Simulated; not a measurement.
Which is lower?

The two ends of one reaction step of CH10N2Si, singlet (PBE0-D4/def2-TZVP).

A:

```xyz
14
angstrom
Si -1.3596 0.3321 0.0140
H 1.6468 -1.9299 1.7097
H -1.9796 1.4820 -0.7100
H -2.4036 -0.7109 0.2316
N -0.6904 1.0654 1.4073
H 1.1963 -1.6506 1.1801
N -0.1299 -0.5144 -0.8229
C 1.0942 0.0794 -1.3139
H -1.0340 1.9512 1.7369
H -0.2569 0.5280 2.1396
H -0.3835 -1.3767 -1.2772
H 1.3350 0.9563 -0.7094
H 1.0285 0.4022 -2.3607
H 1.9366 -0.6141 -1.2252
```

B:

| atom | x (Å) | y (Å) | z (Å) |
| --- | --- | --- | --- |
| Si1 | -0.7234 | 0.3785 | 0.9863 |
| H2 | 0.6738 | 0.0308 | 1.3477 |
| H3 | -0.8704 | 1.1914 | -0.2470 |
| H4 | -1.5709 | -0.8486 | 0.9143 |
| N5 | -1.2256 | 1.4557 | 2.2563 |
| H6 | 0.5702 | -1.9955 | -0.6945 |
| N7 | 0.2854 | -1.0968 | -1.0626 |
| C8 | 1.4024 | -0.4003 | -1.6768 |
| H9 | -2.1021 | 1.9454 | 2.1642 |
| H10 | -1.0860 | 1.1793 | 3.2159 |
| H11 | -0.4545 | -1.2671 | -1.7317 |
| H12 | 2.1659 | -0.2111 | -0.9194 |
| H13 | 1.0617 | 0.5716 | -2.0398 |
| H14 | 1.8733 | -0.9331 | -2.5129 |

Computed with an electronic-structure code (basis: def2-TZVPP); correlated methods freeze the cores. B3LYP uses VWN-RPA correlation.

Which structure is lower at CCSD(T), and by how much? (An estimate is asked for; the value comes from the calculation.)

By the calculation: A, by 33.5 kJ/mol (electronic energy, against the other). By their contacts, A is a complex of CH₈N₂Si ([CH3][NH][SiH2][NH2]) + H₂ and B is a complex of SiNH₅ ([NH2][SiH3]) + CH₅N ([CH3][NH2]).

All methods give the same order:

| method | E(B) − E(A) (kJ/mol) |
| --- | --- |
| SPW92 | 27.5 |
| PBE-D4 | 31.2 |
| BLYP-D4 | 38.4 |
| r2SCAN-D4 | 36.9 |
| B97M-V | 33.7 |
| PBE0-D4 | 31.0 |
| B3LYP-D4 | 37.1 |
| r2SCAN0-D4 | 35.4 |
| BHLYP-D4 | 36.0 |
| CAM-B3LYP-D4 | 36.4 |
| wB97X-V | 33.2 |
| wB97M-V | 33.6 |
| B2PLYP | 35.6 |
| PBE-QIDH | 33.3 |
| RPA on PBE | 30.8 |
| HF | 33.0 |
| MP2 | 40.4 |
| CCSD | 32.3 |
| CCSD(T) | 33.5 |

T1 diagnostic: at most 0.010.

Labels in which every atom is bracketed show which atoms are joined, not bond orders.

For scale, one of the runs: CCSD(T)/def2-TZVPP, 275 basis functions, launched by `dft run in.yaml --threads 8 --pin off --events-out ev --progress --plain --max-ram 19148MiB`. The run took 95 s on 8 CPU threads of an Arm Neoverse V1 (shared host), with 7.5 GiB of host memory at its peak.
